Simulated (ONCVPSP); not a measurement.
## PW91 ONCV dataset for radium (Ra), scalar-relativistic all-electron reference.

```json
{
  "Element": "Ra",
  "Generator": "ONCVPSP 4.0.1",
  "Type": "optimised norm-conserving Vanderbilt (ONCV)",
  "Functional": "PW91",
  "Relativity": "scalar-relativistic",
  "Frozen core": "[Xe] 4f14 5d10",
  "Valence charge": "10",
  "Reference configuration": "6s2 6p6 7s2",
  "Partial waves": "6s+7s: rc 2.80 bohr, ncon 4, nbas 8, qcut 3.4 1/bohr, 3 projectors, debl 2.3 Ha; 6p: rc 3.50 bohr, ncon 5, nbas 9, qcut 3.3 1/bohr, 2 projectors, debl 3 Ha; d scattering state at 0.06 Ha: rc 3.40 bohr, ncon 4, nbas 7, qcut 3.3 1/bohr, 2 projectors, debl 0.6 Ha",
  "Local potential": "polynomial inside 2.05 bohr (lpopt 4, dvloc0 0 Ha)",
  "Core correction": "polynomial model core, fcfact 0.45"
}
```

In the d channel the program set the typed energies aside and used 0.050, 0.650 Ha.

What the tests gave:

| Item | Value |
| --- | --- |
| Cutoffs needed | 4.3 Ha and 7.2 Ha (the cutoffs (Ha) at which the residual kinetic energy of the hardest occupied pseudo-wave falls to 1 and 0.1 mHa per electron) The cutoffs count occupied waves only; projector 3 of the s channel, the hardest unoccupied one, needs 12 Ha at the loose tolerance. |
| Ghost test | no bound ghost flagged; GHOST(+) flagged for s at 142.4 eV |
| Largest excitation error | -20 meV (all-electron minus pseudo) for 6s2 6p6 6d1 7s0, out of 4 test configurations |
| rms error of d²Exc/dni dnj | 5.82 mHa without and 1.67 mHa with the model core |

Generation and tests took about 5.7 s on one core of a shared server CPU.
